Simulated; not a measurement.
Consider the ligand exchange at a Ge–C bond: `C#[C][GeH3]` + `OC(O)F` → `OC(F)[O][GeH3]` + `C#C`.

Computed with an electronic-structure code on PBE0-D4/def2-TZVP structures; ΔE is electronic, products minus reactants. CCSD(T)/CBS is the MP2 limit (def2-TZVPP, def2-QZVPP) plus CCSD(T) − MP2 in def2-TZVPP, frozen cores. This one scheme is used for every species. DFT in def2-TZVPP. For Ge outer-core shells are correlated without core-valence functions, which leaves a few kJ/mol of doubt a bond. Scalar relativity is left out up to krypton. One conformer a species, not always the lowest.

(1) Is it downhill or uphill in electronic energy at CCSD(T)/CBS, and by how much? (Estimate.)

(2) What do these levels give: r2SCAN-D4, PBE0-D4, SCS-MP2/def2-TZVPP, MP2/def2-QZVPP, MP2/CBS(def2), CCSD/CBS(def2)? (Best estimate.)

Largest T1 diagnostic among the species: 0.013.

Answers

(1) The calculation gave: Downhill: ΔE = -3.6 kcal/mol.

(2) The calculation gave: r2SCAN-D4 -4.1, PBE0-D4 -2.5, SCS-MP2/def2-TZVPP -3.5, MP2/def2-QZVPP -3.3, MP2/CBS(def2) -3.3, CCSD/CBS(def2) -3.6 kcal/mol.

The D4 term adds −1.0 kcal/mol with B3LYP and −0.5 kcal/mol with PBE0; it sums over pairs of atoms, weighted by their polarisabilities, and B3LYP, whose exchange is more repulsive, gets the larger term. In def2-TZVPP, CCSD(T) changes the Hartree–Fock value by +1.1 kcal/mol (the triples alone add +0.0 kcal/mol) and MP2 changes it by +1.4 kcal/mol.

B3LYP here is the variant with VWN-RPA as its local correlation; programs differ in this.

Wall-clock times of runs on species here (4 to 10 atoms): PBE0-D4/def2-TZVPP single point (4 runs), 0.4 to 3.1 s each on 2 to 4 threads; CCSD(T)/def2-QZVPP single point, 10 s on 2 threads; MP2/def2-QZVPP single point (3 runs), 12 to 23 s each on 2 to 4 threads; PBE0-D4/def2-TZVP vibrational analysis (3 runs), 6 to 76 s each on 2 threads. The processor was Arm Neoverse V1 (where recorded). Some hosts were shared with other jobs. The program was a development build.
